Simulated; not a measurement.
Species: Db I. Configuration: [Rn] 5f14 6d3 7s2. Method: Dirac Kohn-Sham, LDA (Slater exchange, Perdew-Wang correlation), spin-unpolarised, spherical densities, finite nucleus; open shells fill j = l - 1/2 first; Fermi nuclear charge, rms radius 5.96 fm (estimated from 0.836 A^(1/3) + 0.57 fm); computed with a radial shooting solver on a logarithmic mesh with Libxc functionals.

Unscreened Slater integrals over Kohn-Sham orbitals (cm^-1). Large and small components are both included. Empty in this configuration: 6d5/2.

\begin{tabular}{lr}
integral & value \\ \hline
F0(6d3/2,6d3/2) & 82032 \\
F2(6d3/2,6d3/2) & 41268 \\
F0(6d3/2,7s1/2) & 69462 \\
G2(6d3/2,7s1/2) & 26767 \\
F0(6d3/2,5f7/2) & 106530 \\
F2(6d3/2,5f7/2) & 29611 \\
G3(6d3/2,5f7/2) & 10670 \\
G5(6d3/2,5f7/2) & 8141.6 \\
F0(6d3/2,5f5/2) & 106870 \\
F2(6d3/2,5f5/2) & 28750 \\
G1(6d3/2,5f5/2) & 12398 \\
G3(6d3/2,5f5/2) & 9834.0 \\
F0(6d3/2,6d5/2) & 77523 \\
F2(6d3/2,6d5/2) & 38507 \\
G2(6d3/2,6d5/2) & 38315 \\
G4(6d3/2,6d5/2) & 24755 \\
F0(7s1/2,7s1/2) & 62892 \\
F0(7s1/2,5f7/2) & 80761 \\
G3(7s1/2,5f7/2) & 3441.4 \\
F0(7s1/2,5f5/2) & 80922 \\
G3(7s1/2,5f5/2) & 3256.3 \\
F0(7s1/2,6d5/2) & 66853 \\
G2(7s1/2,6d5/2) & 28389 \\
F0(5f7/2,5f7/2) & 217490 \\
F2(5f7/2,5f7/2) & 108530 \\
F4(5f7/2,5f7/2) & 71312 \\
F6(5f7/2,5f7/2) & 52566 \\
F0(5f7/2,5f5/2) & 220650 \\
F2(5f7/2,5f5/2) & 110150 \\
F4(5f7/2,5f5/2) & 72423 \\
G2(5f7/2,5f5/2) & 109910 \\
G4(5f7/2,5f5/2) & 72290 \\
G6(5f7/2,5f5/2) & 53313 \\
F0(5f7/2,6d5/2) & 97258 \\
F2(5f7/2,6d5/2) & 24436 \\
F4(5f7/2,6d5/2) & 11614 \\
G1(5f7/2,6d5/2) & 10146 \\
G3(5f7/2,6d5/2) & 8050.6 \\
G5(5f7/2,6d5/2) & 6185.0 \\
F0(5f5/2,5f5/2) & 223940 \\
F2(5f5/2,5f5/2) & 111960 \\
F4(5f5/2,5f5/2) & 73685 \\
F0(5f5/2,6d5/2) & 97519 \\
F2(5f5/2,6d5/2) & 23668 \\
F4(5f5/2,6d5/2) & 11054 \\
G1(5f5/2,6d5/2) & 9073.3 \\
G3(5f5/2,6d5/2) & 7384.2 \\
G5(5f5/2,6d5/2) & 5721.5 \\
F0(6d5/2,6d5/2) & 73639 \\
F2(6d5/2,6d5/2) & 36511 \\
F4(6d5/2,6d5/2) & 23493 \\
\end{tabular}

Cost: the run behind this took 0.31 s on one thread (processor not recorded).
